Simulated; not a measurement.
Single points on Nb(vinyl)4 (C8H12Nb).

```yaml
crystal:
  periodic: [false, false, false]
  atoms:
    - {symbol: Nb, position_ang: [0.000018, 0.052177, -0.000074]}
    - {symbol: C, position_ang: [-0.037289, -0.122701, 2.096298]}
    - {symbol: C, position_ang: [0.979484, -0.678781, 2.785471]}
    - {symbol: H, position_ang: [-0.903096, 0.249233, 2.668742]}
    - {symbol: H, position_ang: [1.876941, -1.072319, 2.290773]}
    - {symbol: H, position_ang: [0.976671, -0.763304, 3.880480]}
    - {symbol: C, position_ang: [1.983509, 0.166483, -0.676407]}
    - {symbol: C, position_ang: [3.068004, 0.498888, 0.052729]}
    - {symbol: H, position_ang: [2.136062, -0.027560, -1.753190]}
    - {symbol: H, position_ang: [3.006642, 0.709474, 1.127593]}
    - {symbol: H, position_ang: [4.072509, 0.572186, -0.384345]}
    - {symbol: C, position_ang: [-1.049384, 1.775721, -0.593322]}
    - {symbol: C, position_ang: [-2.360841, 1.755558, -0.905232]}
    - {symbol: H, position_ang: [-0.525669, 2.745349, -0.637691]}
    - {symbol: H, position_ang: [-2.952958, 0.831457, -0.885789]}
    - {symbol: H, position_ang: [-2.912123, 2.656716, -1.205821]}
    - {symbol: C, position_ang: [-0.887216, -1.656216, -0.838011]}
    - {symbol: C, position_ang: [-1.706878, -1.683072, -1.908555]}
    - {symbol: H, position_ang: [-0.633216, -2.622306, -0.367525]}
    - {symbol: H, position_ang: [-2.006473, -0.770325, -2.438390]}
    - {symbol: H, position_ang: [-2.124699, -2.616669, -2.307713]}
basis:
  gaussian: {orbitals: def2-TZVP, initial_orbitals: start.molden}
magnetization: {spin_polarized: true, initial_magnetization: 1}
hamiltonian: {xc: {name: r2SCANh}, dispersion: d4}
scf: {omitted_lower_state_checks: [starts]}
output: {orbitals: {seedname: orbitals}}
```

The file start.molden holds the orbitals of an earlier run on this structure, at another level or in another basis.

```sh
$ dft run in.yaml --threads 4 --pin off --events-out ev --progress --plain --max-ram 6963MiB
```

It prints (some lines left out):

```
Functional definition: r2SCANh
2286 factors; their error is unknown
mean field evaluation 1: about -10035.9450 eV, gradient 4.0e0 eV
mean field evaluation 2: about -10036.0004 eV, gradient 7.3e-2 eV
mean field evaluation 4: about -10035.9692 eV, gradient 2.0e-3 eV
mean field evaluation 8: about -10035.9691 eV, gradient 1.8e-5 eV
mean field -10035.96914533 eV, -368.8150634665 hartree, gradient 1.8e-5 eV, S^2 0.791623; 0 other end points of the search recorded, 0 dependent functions left out
reference -10035.96916647 eV, -368.8150642434 hartree; 37, 36 occupied and 323, 324 virtual orbitals, 2286 factors
Total energy: -10036.13468384 eV, -368.8211468946 hartree
Checks for a lower state left out: starts
```

Run time 48 s (4 threads of Arm Neoverse V2 on a shared host), peak host memory 1.8 GiB.

The first input with `hamiltonian: {xc: {name: BHLYP}, dispersion: d4}` (abridged; 2.1 min):

```
Functional definition: BHLYP
mean field -10032.58188499 eV, -368.6905839450 hartree, gradient 1.3e-5 eV, S^2 0.795348
Total energy: -10033.26134452 eV, -368.7155536224 hartree
Checks for a lower state left out: starts
```

As the first input, with `gaussian: {orbitals: def2-SVP, initial_orbitals: start.molden}`, `correlation: {method: mp2}` and without the key `hamiltonian` (abridged; 9.5 s):

```
Functional definition: HF
mean field -9956.77967920 eV, -365.9049042631 hartree, gradient 1.8e-6 eV, S^2 1.307694
8 core orbitals not correlated: weight in the atoms' cores, before any rotation towards them, 1.000 or more for the frozen orbitals, at most 0.000 for the correlated occupied ones
second order -36.33792327 eV of doubles, -0.00000000 eV of singles
Total energy: -9993.11760248 eV, -367.2402983126 hartree
Checks for a lower state left out: starts
```

The first input with `hamiltonian: {xc: r2scan, dispersion: d4}` (abridged; 28 s):

```
Functional definition: r2SCAN
mean field -10037.00471300 eV, -368.8531198766 hartree, gradient 2.5e-5 eV, S^2 0.780867
Total energy: -10037.15999987 eV, -368.8588265638 hartree
Checks for a lower state left out: starts
```

As the first input, with `hamiltonian: {xc: pbe, dispersion: d4}`, `output: {forces: true, orbitals: {seedname: orbitals}}` (abridged; 15 s):

```
Functional definition: PBE
mean field -10030.41129545 eV, -368.6108162508 hartree, gradient 2.1e-5 eV, S^2 0.757776
Total energy: -10030.94949056 eV, -368.6305945563 hartree
Atom 0 force     0.008012     0.019938    -0.001904 eV/Å
Atom 1 force    -0.198156     0.077253    -0.068715 eV/Å
Atom 2 force     0.181236    -0.107617     0.113528 eV/Å
Atom 3 force     0.032504    -0.006182    -0.037803 eV/Å
Atom 4 force    -0.052322     0.022229     0.039126 eV/Å
Atom 5 force     0.008387     0.000524    -0.055797 eV/Å
Atom 6 force    -0.128923    -0.043812    -0.147061 eV/Å
Atom 7 force     0.190165     0.065625     0.137232 eV/Å
Atom 8 force    -0.026081    -0.003088     0.040182 eV/Å
Atom 9 force     0.015859    -0.014943    -0.074216 eV/Å
Atom 10 force    -0.048131     0.001221     0.028786 eV/Å
Atom 11 force     0.204854     0.054561     0.067590 eV/Å
Atom 12 force    -0.241308    -0.009636    -0.050469 eV/Å
Atom 13 force    -0.005918    -0.049533    -0.004381 eV/Å
Atom 14 force     0.029393     0.063432    -0.008742 eV/Å
Atom 15 force     0.020464    -0.053470     0.016030 eV/Å
Atom 16 force     0.125207    -0.049914     0.159465 eV/Å
Atom 17 force    -0.139012     0.005375    -0.194437 eV/Å
Atom 18 force    -0.007164     0.045212    -0.002141 eV/Å
Atom 19 force     0.009600    -0.068601     0.033244 eV/Å
Atom 20 force     0.021335     0.051426     0.010481 eV/Å
Dipole moment:    -0.013178     0.024532     0.019444 e Å
Checks for a lower state left out: starts
```

First input, but with `hamiltonian: {xc: pbe0, dispersion: d4}` (abridged; 43 s):

```
Functional definition: PBE0
mean field -10030.15245841 eV, -368.6013041651 hartree, gradient 1.3e-5 eV, S^2 0.773472
Total energy: -10030.62187335 eV, -368.6185548460 hartree
Checks for a lower state left out: starts
```

The first input with `gaussian: {orbitals: def2-SVP, initial_orbitals: start.molden}`, `hamiltonian: {xc: pbe, dispersion: d4}` (abridged; 6 s):

```
Functional definition: PBE
mean field -10020.67831916 eV, -368.2531359693 hartree, gradient 2.9e-5 eV, S^2 0.757977
Total energy: -10021.21651373 eV, -368.2729142550 hartree
Checks for a lower state left out: starts
```

Geometry: PBE0-D4/def2-SVP.

In the def2 sets Nb takes a core potential; there is no spin–orbit coupling. Correlated methods freeze 8 core orbitals; core or outer-core shells of Nb are correlated, in sets that lack core-valence functions. At MP2/def2-SVP the charge 0 doublet is spin-contaminated (final ⟨S²⟩ up to 1.31, 0.75 for a pure state).
